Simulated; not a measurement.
Results of a calculation; reference values are marked as such.
The lanthanum ion La8+, configuration [Kr] 4d10 5s2 5p1.

Level of theory: Dirac Kohn-Sham, BLYP, spin-unpolarised, spherical densities, point nucleus; open shells fill j = l - 1/2 first (a radial shooting solver on a logarithmic mesh with Libxc functionals).

Energy parts (eV):
| part | energy |
|---|---|
| total | -230831.94 |
| kinetic | 247088.27 |
| electron-nucleus | -556457.60 |
| Hartree | 84015.06 |
| exchange-correlation | -5477.69 |

Orbitals (lengths in bohr, moments of r in powers of bohr; <r^-3> diverges for s and p1/2):
orbital,occ.,eigenvalue (eV),<r^4>,<r^-3>
1s1/2,2,-38832.68,1.917e-06,-
2s1/2,2,-6268.437,0.0003176,-
2p1/2,2,-5918.273,0.0002003,-
2p3/2,4,-5504.880,0.0002478,6685
3s1/2,2,-1422.900,0.01307,-
3p1/2,2,-1275.261,0.01221,-
3p3/2,4,-1194.656,0.01435,1337
3d3/2,4,-935.9938,0.01110,218.3
3d5/2,6,-918.7398,0.01168,199.2
4s1/2,2,-368.7919,0.3334,-
4p1/2,2,-314.3175,0.3904,-
4p3/2,4,-296.9653,0.4541,289.0
4d3/2,4,-207.3861,0.6790,39.41
4d5/2,6,-204.3284,0.7107,35.69
5s1/2,2,-130.5647,6.998,-
5p1/2,1,-113.1681,9.378,-
5p3/2,0,-109.4723,10.58,62.19

The highest occupied level is 5p1/2 at -113.17 eV. For comparison, the ionisation energy in NIST's Atomic Spectra Database is 119 eV (theoretical). In exact Kohn-Sham theory the highest level is minus the ionisation energy, but local and semilocal functionals leave it too shallow, through self-interaction and a potential that decays too fast; potentials with the right tail come closer.

Beside tabulated values, note that spin-unpolarised runs miss the spin-polarisation part of the exchange energy of open shells.

Run time: the calculation behind this took 0.18 s (wall time) on one thread (processor not recorded).
